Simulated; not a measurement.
Neutral californium, 98 electrons, occupied as [Rn] 5f10 7s2. Calculated with a radial shooting solver on a logarithmic mesh with Libxc functionals: scalar-relativistic Kohn-Sham, r2SCAN, spin-unpolarised, spherical densities, finite nucleus; meta-GGA in the generalised Kohn-Sham scheme; Fermi nuclear charge, rms radius 5.84 fm (estimated from 0.836 A^(1/3) + 0.57 fm); hard spherical wall at 20 bohr.

Unscreened Slater integrals over Kohn-Sham orbitals (eV). Empty in this configuration: 7p.

F0(7s,7s): 6.1449
F0(7s,5f): 7.8568
G3(7s,5f): 0.39431
F0(7s,6p): 7.6681
G1(7s,6p): 0.66669
F0(7s,6s): 7.8157
G0(7s,6s): 0.24083
F0(7s,7p): 5.0391
G1(7s,7p): 2.8261
F0(5f,5f): 20.973
F2(5f,5f): 10.192
F4(5f,5f): 6.5956
F6(5f,5f): 4.8233
F0(5f,6p): 16.675
F2(5f,6p): 7.2677
G2(5f,6p): 4.8487
G4(5f,6p): 3.5368
F0(5f,6s): 19.474
G3(5f,6s): 6.0367
F0(5f,7p): 5.7382
F2(5f,7p): 0.72975
G2(5f,7p): 0.18362
G4(5f,7p): 0.15918
F0(6p,6p): 14.811
F2(6p,6p): 8.0529
F0(6p,6s): 16.341
G1(6p,6s): 9.9715
F0(6p,7p): 5.6479
F2(6p,7p): 1.0486
G0(6p,7p): 0.17150
G2(6p,7p): 0.22788
F0(6s,6s): 18.696
F0(6s,7p): 5.7190
G1(6s,7p): 0.29993
F0(7p,7p): 4.4490
F2(7p,7p): 2.4388

Derived for the open shells (J is the average intra-shell exchange parameter used in DFT+U). 5f: F4/F2 = 0.647, F6/F2 = 0.473, J = (286 F2 + 195 F4 + 250 F6)/6435 = 0.8402 eV.

The run behind this took 0.16 s (wall time) on one thread (processor not recorded).
